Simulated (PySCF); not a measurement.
## Simulated absorption spectrum

C11H9N.
Geometry (PBE0-D3(BJ)/def2-SVP, Å), atoms numbered from 1 in this order:
```
atom  x, y, z in Å
C1     3.2286   -0.1251   -0.1381
C2     2.6933    0.9600    0.5542
C3     1.3150    1.1491    0.6038
C4     0.4430    0.2585   -0.0386
C5    -1.0330    0.4230   -0.0115
C6    -1.6575    1.5150    0.6122
C7    -3.0444    1.6013    0.5994
C8    -3.7810    0.6035   -0.0328
C9    -3.0752   -0.4413   -0.6282
N10   -1.7527   -0.5288   -0.6185
C11    0.9947   -0.8297   -0.7305
C12    2.3715   -1.0186   -0.7805
H13    4.3100   -0.2738   -0.1758
H14    3.3542    1.6656    1.0631
H15    0.9250    2.0046    1.1577
H16   -1.0703    2.2929    1.1003
H17   -3.5454    2.4452    1.0801
H18   -4.8718    0.6307   -0.0673
H19   -3.6123   -1.2485   -1.1405
H20    0.3082   -1.5186   -1.2245
H21    2.7806   -1.8727   -1.3257
```

Level of theory: TDDFT B3LYP/def2-SVPD, vertical, gas phase, core orbitals frozen in the response (PySCF).

Computed states:

| state | E (eV) | f |
| --- | --- | --- |
| S1 | 4.40 | 0.0016 |
| S2 | 4.53 | 0.330 |
| S3 | 4.64 | 0.127 |
| S4 | 4.82 | 0.0014 |
| S5 | 4.93 | 0.054 |
| S6 | 5.44 | 0.088 |
| S7 | 5.65 | 0.028 |
| S8 | 5.85 | 0.061 |
| S9 | 6.01 | 0.0005 |
| S10 | 6.09 | 0.0043 |

Each state is given a Gaussian of 0.4 eV full width at half maximum, with ε(max) = 2.175×10⁸ f / Δν̃ (Δν̃ the width in cm⁻¹). The width is an assumption, not a result. The curve ends short of the highest state used, and states not computed would add to its high-energy end.

Q: What does the envelope look like, and where are its maxima?

A: 
(E (eV), ε (L mol⁻¹ cm⁻¹)): (3.80, 2), (3.86, 11), (3.92, 39), (3.97, 107), (4.03, 322), (4.09, 855), (4.15, 2016), (4.21, 4216), (4.27, 7824), (4.33, 12893), (4.38, 17870), (4.44, 23765), (4.50, 28190), (4.56, 29915), (4.62, 28542), (4.68, 24689), (4.73, 20501), (4.79, 15450), (4.85, 11198), (4.91, 8033), (4.97, 5818), (5.03, 4317), (5.09, 3411), (5.14, 3118), (5.20, 3348), (5.26, 4139), (5.32, 5251), (5.38, 6329), (5.44, 7052), (5.49, 7278)

Maxima: 272 nm (4.56 eV), ε about 30000, made up of S2 (73%) and S3 (26%) (ε in L mol⁻¹ cm⁻¹; maxima over ε = 5, shares over 10%). At its high-energy end, 5.49 eV, the curve is still rising (ε about 7300, from S6 and S7).

Q: What would ε be at 4.56 eV, the highest of these maxima, with half the width (0.2 eV)?

A: About 52200 L mol⁻¹ cm⁻¹ against 29900, a factor of about 1.7; a lone state at its own centre would give exactly 2.

Q: On this curve, what absorbance would a 10⁻⁵ mol/L sample give at 308 nm over a 1 cm path?

A: 308 nm is 4.025 eV, where ε is about 300 L mol⁻¹ cm⁻¹, so A = ε c l ≈ 0.003 (Beer–Lambert, with the gas-phase spectrum and the assumed width).

Q: Coming from long wavelengths, where does ε first pass 100 L mol⁻¹ cm⁻¹?

A: At about 313 nm (3.97 eV), 0.43 eV below S1.

One conformer stands for the species.

The TDDFT B3LYP/def2-SVPD run behind this (21 atoms in its input) took 63 s of wall time on 2 threads of Intel Xeon Platinum 8488C, with a peak memory of 1.8 GiB. The host was shared, so the time is rough.
